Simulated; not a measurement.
A set of 12 reactions (ligand exchange), with CCSD(T)/CBS values in kJ/mol:

```csv
reaction,ΔE
`CN([SiH2]O)[SiH](F)F` + `O[SiH3]` → `F[SiH](F)O[SiH3]` + `CN[SiH2]O`,-56.1
`OB[SiH3]` + `[NH2][AlH2]` → `OB[NH][AlH2]` + SiH₄,-128.5
`CN(C)BF` + `O[SiH2]S` → `O[SiH2]SBF` + `CNC`,73.6
`[NH2][Ge]([NH2])([F])[F]` + HCl → `[NH2][Ge]([F])([F])[Cl]` + NH₃,-38.2
`O[SiH2][CH2][GeH2][OH]` + `N[SiH](O)F` → `[OH][GeH2][NH][SiH](O)F` + `C[SiH2]O`,-18.3
`C[SiH](N)NC#N` + H₂S → `C[SiH](N)S` + `N#CN`,12.6
`F[SiH2][SnH3]` + `O[SiH2]F` → `F[SiH2]O[SiH2]F` + `[SnH4]`,-110.5
`[NH2][GeH2][O]BF` + `OCF` → `FBOCF` + `[NH2][GeH2][OH]`,26.5
`[F][Al]([F])[S][AlH2]` + `NCS` → `NC[S][AlH2]` + `[F][Al]([F])[SH]`,31.8
`SCBCl` + `N=C=O` → `O=C=NBCl` + CH₃SH,-100.8
`B[SiH2]F` + `OC[SiH](F)F` → `BOC[SiH](F)F` + `F[SiH3]`,-175.6
`BB(N)O` + `N=CF` → `BN=CF` + `NBO`,-145.4
```

Gas-phase electronic energies from the program, PBE0-D4/def2-TZVP geometries. CCSD(T)/CBS adds triple-zeta CCSD(T) − MP2 to the extrapolated MP2 energy (def2 sets, frozen cores). This one scheme is used for every species. Functionals use def2-TZVPP. B3LYP here is the variant with VWN-RPA as its local correlation; programs differ in this. def2 core potentials past Kr. For Ge, Sn outer-core shells are correlated without core-valence functions, which leaves a few kJ/mol of doubt a bond. Scalar relativity is left out up to krypton. Each species was taken in one conformer, which may not be the lowest. Close contacts that the SMILES don't draw, and that count in the energies: Al···F 1.99 Å in `[F][Al]([F])[S][AlH2]`.

Problem. Give the mean, mean absolute and largest difference (level minus CCSD(T)/CBS, kJ/mol) for: PBE-D4, r2SCAN-D4, B3LYP-D4, ωB97X-V, ωB97M-V, B2PLYP, r2SCAN, PBE0, HF/def2-TZVPP, CCSD/def2-TZVPP, HF/def2-QZVPP, MP2/def2-QZVPP, MP2/CBS(def2), CCSD/CBS(def2). (Estimate.)

Solution. The program gave:
```csv
level,mean,mean absolute,largest
PBE-D4,0.5,7.7,20.6
r2SCAN-D4,-2.4,3.3,-13.9
B3LYP-D4,-3.8,4.6,-14.8
ωB97X-V,-0.4,1.6,-3.3
ωB97M-V,-1.4,2.6,-7.5
B2PLYP,-4.2,4.7,-12.0
r2SCAN,-2.5,3.6,-14.1
PBE0,-0.3,5.2,12.3
HF/def2-TZVPP,-7.9,9.3,-29.0
CCSD/def2-TZVPP,-0.9,2.8,-9.6
HF/def2-QZVPP,-8.4,9.9,-31.3
MP2/def2-QZVPP,-2.7,3.1,-8.7
MP2/CBS(def2),-2.3,2.8,-8.1
CCSD/CBS(def2),-0.2,1.3,-3.8
```

The largest T1 diagnostic in the set is 0.018, for `N=C=O` (customary mark 0.02).

CCSD(T)/CBS is a level of theory with its own doubt, and the functionals carry their triple-zeta basis error, so these figures describe this set and don't rank the functionals.

Wall-clock times of runs on species here (2 to 14 atoms): PBE-D4/def2-TZVPP single point (48 runs), 0.2 to 4.5 s each on 2 to 4 threads, plus one NVIDIA H100 GPU for 3 of the runs; wB97X-V/def2-TZVPP single point (48 runs), 0.45 to 14 s each on 2 to 4 threads, plus one NVIDIA H100 GPU for 3 of the runs; CCSD(T)/def2-QZVPP single point (14 runs), 0.95 s to 5.7 min each on 2 to 4 threads, plus one NVIDIA H100 GPU for 4 of the runs; PBE0-D4/def2-TZVP vibrational analysis (40 runs), 1.5 s to 3.1 min each on 2 to 4 threads. They ran on various AMD EPYC, Arm Neoverse and Intel Xeon processors (where recorded). Some hosts and some GPUs were shared, and the program was a development build.
